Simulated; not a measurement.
All-electron atom: the polonium ion Po12+ in [Xe] 4f14 5d4 (the NIST ground configuration). Calculated with a radial shooting solver on a logarithmic mesh with Libxc functionals: scalar-relativistic Kohn-Sham, SCAN, spin-polarised, spherical densities, finite nucleus; open shells are filled with parallel spins first (spin-orbit coupling, left out, can overturn this in heavy ions); meta-GGA in the generalised Kohn-Sham scheme; Fermi nuclear charge, rms radius 5.5628 fm.

Radial electron density D(r) = 4 pi r^2 rho(r):

r (bohr),D(r) (e/bohr),spin D(r)
0.002327,42.25,-0.000436
0.002666,49.44,-0.000506
0.003055,57.37,-0.000582
0.0035,65.94,-0.000663
0.004009,74.96,-0.000746
0.004593,84.16,-0.000829
0.005305,93.69,-0.000914
0.006078,102.0,-0.000988
0.006963,109.1,-0.00105
0.007978,114.4,-0.00111
0.00914,117.6,-0.00115
0.01047,118.2,-0.00117
0.012,116.5,-0.00114
0.01374,113.0,-0.000979
0.01575,108.8,-0.000510
0.01804,105.5,0.000579
0.02067,104.7,0.00304
0.02368,108.2,0.00812
0.02713,116.5,0.0179
0.03108,128.8,0.0359
0.03561,142.8,0.0667
0.0408,154.7,0.116
0.04674,160.4,0.191
0.05355,157.6,0.295
0.06135,147.5,0.426
0.07029,134.7,0.570
0.08053,126.2,0.700
0.09226,126.9,0.771
0.1057,136.5,0.736
0.1211,147.9,0.570
0.1387,150.9,0.302
0.159,139.2,0.0443
0.1821,116.8,-0.0350
0.2086,95.48,0.200
0.239,86.57,0.718
0.2739,91.46,1.29
0.3138,100.7,1.57
0.3595,101.6,1.27
0.4151,87.93,0.518
0.4756,66.68,-0.0449
0.5449,47.05,0.208
0.6243,34.47,1.42
0.7153,27.98,3.27
0.8195,23.77,4.95
0.9388,18.89,5.60
1.076,12.99,4.97
1.232,7.456,3.51
1.412,3.512,1.98
1.617,1.331,0.872
1.853,0.3969,0.295
2.123,0.09063,0.0745
2.432,0.01527,0.0135
2.787,0.001813,0.00169
3.193,0.0001435,0.000138

D(r) has 4 maxima, at r = 0.0101, 0.0479, 0.133, 0.340 bohr, and minima at 0.0199, 0.0852, 0.241 bohr, inside which lie 1.87, 10.92, 30.04 electrons.

Run time: the run behind this needed 0.25 s (wall time) on one thread (processor not recorded).
